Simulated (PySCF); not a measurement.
Isomers of C5H7F3O.

All values: B3LYP/def2-SVPD (PySCF) at GFN2-xTB geometries, gas phase, one conformer each. Core orbitals are frozen in the response; Δα² is half the sum of the squared differences of the principal polarisabilities.

(1) Rank by polarisability anisotropy Δα, highest first.
A. `[CH3:1][O:2][CH2:3][CH2:4][C:5]([F:6])=[C:7]([F:8])[F:9]` with C1–O2–C3–C4 -179°, O2–C3–C4–C5 64°, C3–C4–C5–F6 68°
B. `[F:1][CH2:2][C@@H:3]1[CH2:4][O:5][C@H:6]1[CH:7]([F:8])[F:9]` with F1–C2–C3–C4 47°, O5–C6–C7–F8 -170°
C. `[CH2:1]=[CH:2][C@:3]([CH3:4])([F:5])[O:6][CH:7]([F:8])[F:9]` with C1–C2–C3–C4 -78°, C2–C3–O6–C7 60°, C3–O6–C7–F8 -97°

(2) Rank by mean static polarisability, lowest first.
A. `[CH3:1][O:2][CH2:3][CH2:4][C:5]([F:6])=[C:7]([F:8])[F:9]` with C1–O2–C3–C4 -179°, O2–C3–C4–C5 64°, C3–C4–C5–F6 68°
B. `[CH2:1]=[CH:2][C@:3]([CH3:4])([F:5])[O:6][CH:7]([F:8])[F:9]` with C1–C2–C3–C4 -78°, C2–C3–O6–C7 60°, C3–O6–C7–F8 -97°
C. `[F:1][CH2:2][C@@H:3]1[CH2:4][O:5][C@@H:6]1[CH:7]([F:8])[F:9]` with F1–C2–C3–C4 -89°, O5–C6–C7–F8 179°

## Answers

(1) A (2.65 Å³), C (1.78 Å³), B (1.48 Å³).

(2) C (9.44 Å³), B (9.99 Å³), A (10.36 Å³).

All values together:

| SMILES | μ (D) | HOMO (eV) | LUMO (eV) | α (Å³) | Δα (Å³) |
| --- | --- | --- | --- | --- | --- |
| COCCC(F)=C(F)F | 2.92 | -7.01 | 0.11 | 10.36 | 2.65 |
| FC[C@@]1(F)C[C@@H](F)CO1 | 1.27 | -8.57 | 0.30 | 9.40 | 1.71 |
| C=C[C@H](CO)C(F)(F)F | 1.95 | -7.82 | -0.47 | 10.14 | 2.70 |
| FC(F)[C@H](F)C1COC1 | 1.09 | -7.35 | 0.37 | 9.47 | 1.58 |
| C=C(CO)C(F)(F)CF | 4.49 | -8.22 | -1.13 | 10.14 | 2.59 |
| FC[C@@H]1CO[C@H]1C(F)F | 1.64 | -7.66 | 0.19 | 9.51 | 1.48 |
| C=C[C@](C)(F)OC(F)F | 2.95 | -8.14 | -0.91 | 9.99 | 1.78 |
| CO[C@H](C)C(F)=C(F)F | 1.67 | -7.44 | -0.07 | 10.26 | 2.65 |
| FC[C@@H]1CO[C@@H]1C(F)F | 1.41 | -7.76 | 0.23 | 9.44 | 1.42 |

Conformers: `[CH3:1][O:2][CH2:3][CH2:4][C:5]([F:6])=[C:7]([F:8])[F:9]` with C1–O2–C3–C4 -179°, O2–C3–C4–C5 64°, C3–C4–C5–F6 68°; `[F:1][CH2:2][C@@:3]1([F:4])[CH2:5][C@@H:6]([F:7])[CH2:8][O:9]1` with F1–C2–C3–F4 -83°, C2–C3–C5–C6 142°, C3–C5–C6–F7 -118°, C5–C6–C8–O9 -19°, C6–C8–O9–C3 33°; `[CH2:1]=[CH:2][C@H:3]([CH2:4][OH:5])[C:6]([F:7])([F:8])[F:9]` with C1–C2–C3–C4 -119°, C2–C3–C4–O5 60°, C3–C4–O5–H 62°; `[F:1][CH:2]([F:3])[C@H:4]([F:5])[CH:6]1[CH2:7][O:8][CH2:9]1` with F1–C2–C4–F5 -154°, C2–C4–C6–C7 -70°; `[CH2:1]=[C:2]([CH2:3][OH:4])[C:5]([F:6])([F:7])[CH2:8][F:9]` with C1–C2–C3–O4 112°, C2–C3–O4–H 180°, C1–C2–C5–F6 22°, C2–C5–C8–F9 -178°; `[F:1][CH2:2][C@@H:3]1[CH2:4][O:5][C@H:6]1[CH:7]([F:8])[F:9]` with F1–C2–C3–C4 47°, O5–C6–C7–F8 -170°; `[CH2:1]=[CH:2][C@:3]([CH3:4])([F:5])[O:6][CH:7]([F:8])[F:9]` with C1–C2–C3–C4 -78°, C2–C3–O6–C7 60°, C3–O6–C7–F8 -97°; `[CH3:1][O:2][C@H:3]([CH3:4])[C:5]([F:6])=[C:7]([F:8])[F:9]` with C1–O2–C3–C4 -167°, O2–C3–C5–F6 75°; `[F:1][CH2:2][C@@H:3]1[CH2:4][O:5][C@@H:6]1[CH:7]([F:8])[F:9]` with F1–C2–C3–C4 -89°, O5–C6–C7–F8 179°.

Time and hardware: 9 timed runs behind this (TDDFT B3LYP/def2-SVPD; inputs of 16 atoms) needed 36 s to 1.8 min of wall time each (median 1.7 min), on one thread of Arm Neoverse N1 or Intel Xeon 6975P-C (where recorded). Some hosts were shared with other jobs.
